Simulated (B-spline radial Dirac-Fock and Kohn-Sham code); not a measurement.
**Cm⁺: non-radiative channels of the 3p1/2 vacancy**

System: Cm⁺, [Rn] 5f7 7s1 7p1 (not the ground configuration).

These are calculated numbers from an atomic code on a B-spline grid; the model is a relativistic independent-particle model: LDA orbitals of the hole state, radiative multipoles to third order, Auger rates from the Coulomb interaction with a continuum orbital, Dirac-Fock energies. Kinetic energies are configuration averages from the vacuum level; the two-hole energies are estimated from single-hole states.

```
transition  kinetic energy (eV)  width (meV)  share (%)
   M2-M3N4                110.2          146        1.0
   M2-M4N2                140.8          846        5.5
   M2-M3N5                165.4          303        2.0
   M2-M5N1                173.5          120        0.8
   M2-M5N2                355.1          948        6.2
   M2-M4N3                441.1          506        3.3
   M2-M3N6                545.7          476        3.1
   M2-M3N7                561.2          376        2.5
   M2-M4N4                730.6          275        1.8
   M2-M4N5                783.5          481        3.1
   M2-M4N6               1167.4         2690       17.6
   M2-M4N7               1179.8         4250       27.8
   M2-M4O1               1285.7          208        1.4
   M2-M4O2               1361.5          173        1.1
   M2-M5N6               1380.0          153        1.0
   M2-M4O3               1436.2          118        0.8
   M2-M5O2               1576.4          145        1.0
   M2-M4O6               1683.1          111        0.7
   M2-M4O7               1684.5          181        1.2
   M2-N2N3               3168.1          156        1.0
   M2-N2N4               3461.6          161        1.1
   M2-N2N5               3509.7          249        1.6
   M2-N2N7               3904.6          168        1.1
   M2-N6N7               4926.1          177        1.2
```

Coster-Kronig rates are the weakest part of this model and often come out 1.5 to 2.5 times too large. The listed channels hold 88 % of the non-radiative rate. Summed by principal shells, of 15.3 eV in all: MMN 77.3 %, MMO 9.6 %, MNN 9.0 %, MNO 2.6 %, MMP 1.0 %, MNP 0.3 %.
